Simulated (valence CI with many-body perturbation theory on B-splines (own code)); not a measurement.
## Hyperfine factors and g values of Cn⁴⁰⁺

Method: relativistic CI+MBPT: four valence electrons over a frozen Dirac-Fock core [Xe] 4f14, a basis of 7 s, 7 p, 8 d, 6 f, 4 g, 1 h functions for each j, with the one-electron correlation potential Σ1, the two-electron term Σ2, the three-electron term Σ3, Breit, model QED; selected CI, second order for the rest, scaled by the run's own slope (own B-spline code, finite nucleus).

The last digits are not significant, and no measured levels were compared; by estimate large intervals hold to a few tenths of a per cent, small ones and those within an open d or f shell to about a per cent. Excitations out of the core, of the other parity, are not computed and may begin above about 132 eV (a cautious bound); beyond it only levels of the ground parity were kept, without lifetimes. The start configuration was taken from a lighter ion of the sequence.

A/g_I is the dipole constant over the nuclear g factor μ/I (μ in nuclear magnetons, uniformly magnetised nucleus), B/Q the quadrupole constant per barn. Both hold the static response of the core; the bare values leave it out. Large factors of s and p1/2 electrons are usually good to 5 to 10 %; those of open d and f shells near neutrality can be off by tens of per cent, and small factors of p3/2, d and f electrons come from cancelling terms and can be off by a factor of two or in sign, in half-filled shells by more. B is blank for J = 1/2, where it vanishes, and for nearly pure S terms. Energies count from the lowest level. Levels with J = 0 are left out.

Levels are named by their leading jj configuration (3d3/2^4 stands for four electrons in 3d with j = 3/2), which in mixed levels can hold well under half, so a name can repeat and another be missing. Letters in brackets count levels of one name in rising energy.

| Level | E (eV) | g | A/g_I (MHz) | A/g_I bare | B/Q (MHz/b) | B/Q bare |
| --- | --- | --- | --- | --- | --- | --- |
| (5d3/2^3 5d5/2) J=1 | 37.01 | 1.497 | -10300 | -5040 | 6400 | 5580 |
| (5d3/2^3 5d5/2) J=4 | 41.28 | 1.056 | 20500 | 22900 | -2750 | -4000 |
| (5d3/2^3 5d5/2) J=2 | 42.22 | 1.178 | 12100 | 15400 | 30700 | 28200 |
| (5d3/2^3 5d5/2) J=3 | 43.16 | 1.097 | 17900 | 20700 | 23600 | 21200 |
| (5d3/2^2 5d5/2^2) J=2 [a] | 76.78 | 1.345 | -1250 | 2480 | 13600 | 12600 |
| (5d3/2^2 5d5/2^2) J=4 [a] | 78.25 | 1.138 | 14900 | 17900 | -13900 | -13600 |
| (5d3/2^2 5d5/2^2) J=3 [a] | 78.59 | 1.199 | 10200 | 13400 | 4510 | 4000 |
| (5d3/2^2 5d5/2^2) J=5 | 80.10 | 1.087 | 17900 | 20300 | 20100 | 17900 |
| (5d3/2^2 5d5/2^2) J=6 | 81.39 | 1.069 | 19500 | 21900 | 25900 | 23100 |
| (5d3/2^2 5d5/2^2) J=1 | 81.49 | 1.034 | 22900 | 25500 | 5030 | 4400 |
| (5d3/2^2 5d5/2^2) J=3 [b] | 82.36 | 1.046 | 21700 | 24200 | 3830 | 3460 |
| (5d3/2^2 5d5/2^2) J=4 [b] | 83.00 | 1.036 | 21400 | 23500 | -2960 | -2190 |
| (5d3/2^2 5d5/2^2) J=2 [b] | 83.30 | 1.069 | 19400 | 21800 | 14400 | 13200 |
| (5d3/2^2 5d5/2^2) J=2 [c] | 87.32 | 0.964 | 27400 | 29300 | -5460 | -5310 |
| (5d3/2^2 5d5/2^2) J=4 [c] | 88.87 | 1.174 | 12300 | 15500 | 39600 | 36100 |
| (5d3/2^2 5d5/2^2) J=2 [d] | 93.01 | 1.083 | 19100 | 21800 | -18900 | -17000 |
| (5d3/2 5d5/2^3) J=4 [a] | 118.23 | 1.186 | 10800 | 13900 | -27900 | -26000 |
| (5d3/2 5d5/2^3) J=3 [a] | 118.45 | 1.238 | 6270 | 9300 | 5150 | 5290 |
| (5d3/2 5d5/2^3) J=1 [a] | 120.04 | 1.070 | 16800 | 18200 | 8250 | 7020 |
| (5d3/2 5d5/2^3) J=5 | 120.94 | 1.139 | 14500 | 17400 | -17300 | -16100 |
| (5d3/2 5d5/2^3) J=6 | 121.32 | 1.090 | 17600 | 20000 | 35100 | 32800 |
| (5d3/2 5d5/2^3) J=2 [a] | 123.18 | 1.055 | 20800 | 23300 | 18100 | 15800 |
| (5d3/2 5d5/2^3) J=3 [b] | 123.90 | 1.087 | 17900 | 20400 | 6290 | 6690 |
| (5d3/2 5d5/2^3) J=1 [b] | 128.21 | 1.385 | -1530 | 3390 | -17400 | -15500 |
| (5d3/2 5d5/2^3) J=3 [c] | 128.49 | 1.059 | 19900 | 22100 | 32500 | 29200 |
| (5d3/2 5d5/2^3) J=4 [b] | 128.83 | 1.055 | 20100 | 22400 | 33500 | 31300 |
| (5d3/2 5d5/2^3) J=2 [b] | 129.59 | 1.122 | 15800 | 18500 | -44300 | -40300 |
| (5d5/2^4) J=4 | 161.66 | 1.177 | 11100 | 13900 | -26900 | -24000 |
| (5d5/2^4) J=2 | 164.38 | 1.152 | 11900 | 14200 | 20000 | 17900 |

Time and hardware: the run behind this took 77 s on one thread of Intel Xeon at 2.3 GHz. The host was shared with other jobs, which can slow a run.
